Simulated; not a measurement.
Consider the formal exchange of groups at a Ge–N bond: `[OH][GeH2][NH][SiH](O)O` + `CC1=CN1` → `[OH][GeH2][C]1=CN1` + `CN[SiH](O)O`.

Isolated molecules relaxed with PBE0-D4/def2-TZVP; ΔE leaves out vibrations. CCSD(T)/CBS is the MP2 limit (def2-TZVPP, def2-QZVPP) plus CCSD(T) − MP2 in def2-TZVPP, frozen cores. Functionals use def2-TZVPP. For Ge outer-core shells are correlated without core-valence functions, which leaves a few kJ/mol of doubt a bond. Scalar relativity is left out up to krypton. One conformer a species, not always the lowest.

```tsv
level	ΔE (kJ/mol)
ωB97M-V	94.9
B2PLYP	90.8
```

**Question.** What does CCSD(T)/CBS give? (An estimate is asked.)

**Answer.** The calculation gave: +92.6 kJ/mol. The listed levels differ from it by 2.3, -1.8 kJ/mol.

Largest T1 diagnostic among the species: 0.012.

The D4 term adds +5.0 kJ/mol with B3LYP and +2.6 kJ/mol with PBE0; it sums over pairs of atoms, weighted by their polarisabilities, and B3LYP, whose exchange is more repulsive, gets the larger term. In def2-TZVPP, CCSD(T) changes the Hartree–Fock value by +6.3 kJ/mol (the triples alone add +1.2 kJ/mol) and MP2 changes it by +9.9 kJ/mol.

B3LYP here is the variant with VWN-RPA as its local correlation; programs differ in this.

CCSD(T)/CBS has its own doubt, a few kJ/mol and more with outer-core shells, so smaller differences from it don't rank the levels.

Wall times of runs on species here (9 to 13 atoms): PBE0-D4/def2-TZVPP single point (4 runs), 3 to 12 s each on 2 to 4 threads, plus one NVIDIA H100 GPU for one of the runs; PBE0-D4/def2-TZVP vibrational analysis, 4.6 min on 2 threads. They ran on various AMD EPYC, Arm Neoverse and Intel Xeon processors. The hosts and some GPUs were shared, so the times are rough. The program was a development build.
